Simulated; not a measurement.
Species: Ne7+. Configuration: [He] 2p1 (not the ground configuration). All-electron calculation, scalar-relativistic Kohn-Sham, r2SCAN, spin-polarised, spherical densities, finite nucleus; open shells are filled with parallel spins first; meta-GGA in the generalised Kohn-Sham scheme; Fermi nuclear charge, rms radius 3.0055 fm. Program: a radial shooting solver on a logarithmic mesh with Libxc functionals.

Local quantities along the radius. ELF = 1/(1 + alpha^2) is the electron localisation function; alpha = (tau - tau_W)/tau_unif compares the Pauli kinetic energy density with that of the uniform gas (summed over spins). tau is taken from the large components.

r (bohr)    ELF     alpha
0.009822  1.000  0.002720
0.0119    1.000  0.002870
0.01442   1.000  0.003065
0.01747   1.000  0.003322
0.02117   1.000  0.003665
0.02586   1.000  0.004153
0.03133   1.000  0.004808
0.03796   1.000  0.005741
0.046     1.000  0.007118
0.05574   1.000  0.009234
0.06753   1.000   0.01265
0.08183   1.000   0.01848
0.09915   0.999   0.02913
0.1201    0.997   0.05017
0.1456    0.991   0.09526
0.1764    0.962    0.1995
0.2137    0.831    0.4508
0.259     0.491     1.018
0.3138    0.227     1.843
0.3802    0.176     2.163
0.4606    0.236     1.800
0.5626    0.322     1.451
0.6817    0.346     1.375
0.826     0.293     1.552
1.001     0.185     2.097
1.213     0.077     3.467
1.469     0.019     7.278
1.78      0.002     20.35
2.157     0.000     80.31

On this mesh the ELF has minima near r = 0.38 bohr, which separate the shells, and maxima near 0.68 (0.35).

Self-consistent cycle (total energy in hartree, residual of the potential): 1: -101.917452, 5e+00; 2: -102.029414, 3e+00; 3: -102.132876, 6e-02; 4: -102.133009, 1e-02; 5: -102.133026, 1e-03; 6: -102.133025, 2e-05; 7: -102.133025, 1e-05; 8: -102.133025, 1e-05; 9: -102.133025, 7e-06; 10: -102.133025, 1e-06; 11: -102.133025, 2e-06; 12: -102.133025, 2e-07.

The calculation behind this needed 0.05 s of wall time on one thread of Arm Neoverse V2. The host was shared with other jobs.
